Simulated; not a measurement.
Au4+, 75 electrons, occupied as [Kr] 4d10 4f14 5s1 5p6 5d7 6d1 (not the ground configuration). Calculated with a radial shooting solver on a logarithmic mesh with Libxc functionals: Dirac Kohn-Sham, PBEsol, spin-unpolarised, spherical densities, finite nucleus; open shells fill j = l - 1/2 first; Fermi nuclear charge, rms radius 5.4371 fm.

Unscreened Slater integrals over Kohn-Sham orbitals (cm^-1). Large and small components are both included. Empty in this configuration: 6s1/2.

\begin{tabular}{lr}
integral & value \\ \hline
F0(6d3/2,6d3/2) & 59388 \\
F2(6d3/2,6d3/2) & 32595 \\
F0(6d3/2,5d5/2) & 74282 \\
F2(6d3/2,5d5/2) & 19890 \\
G2(6d3/2,5d5/2) & 5796.8 \\
G4(6d3/2,5d5/2) & 4922.0 \\
F0(6d3/2,5d3/2) & 74526 \\
F2(6d3/2,5d3/2) & 19469 \\
G0(6d3/2,5d3/2) & 4394.9 \\
G2(6d3/2,5d3/2) & 5795.7 \\
F0(6d3/2,5p3/2) & 76294 \\
F2(6d3/2,5p3/2) & 16517 \\
G1(6d3/2,5p3/2) & 7713.9 \\
G3(6d3/2,5p3/2) & 5772.5 \\
F0(6d3/2,6s1/2) & 69349 \\
G2(6d3/2,6s1/2) & 17222 \\
F0(5d5/2,5d5/2) & 147100 \\
F2(5d5/2,5d5/2) & 77990 \\
F4(5d5/2,5d5/2) & 52416 \\
F0(5d5/2,5d3/2) & 148980 \\
F2(5d5/2,5d3/2) & 78910 \\
G2(5d5/2,5d3/2) & 78803 \\
G4(5d5/2,5d3/2) & 52972 \\
F0(5d5/2,5p3/2) & 162410 \\
F2(5d5/2,5p3/2) & 83376 \\
G1(5d5/2,5p3/2) & 102410 \\
G3(5d5/2,5p3/2) & 63978 \\
F0(5d5/2,6s1/2) & 109570 \\
G2(5d5/2,6s1/2) & 24926 \\
F0(5d3/2,5d3/2) & 150950 \\
F2(5d3/2,5d3/2) & 79981 \\
F0(5d3/2,5p3/2) & 165110 \\
F2(5d3/2,5p3/2) & 85582 \\
G1(5d3/2,5p3/2) & 106480 \\
G3(5d3/2,5p3/2) & 66525 \\
F0(5d3/2,6s1/2) & 110190 \\
G2(5d3/2,6s1/2) & 23232 \\
F0(5p3/2,5p3/2) & 185090 \\
F2(5p3/2,5p3/2) & 100150 \\
F0(5p3/2,6s1/2) & 114420 \\
G1(5p3/2,6s1/2) & 11086 \\
F0(6s1/2,6s1/2) & 94558 \\
\end{tabular}

Cost: the calculation behind this took 0.15 s on one thread (processor not recorded).
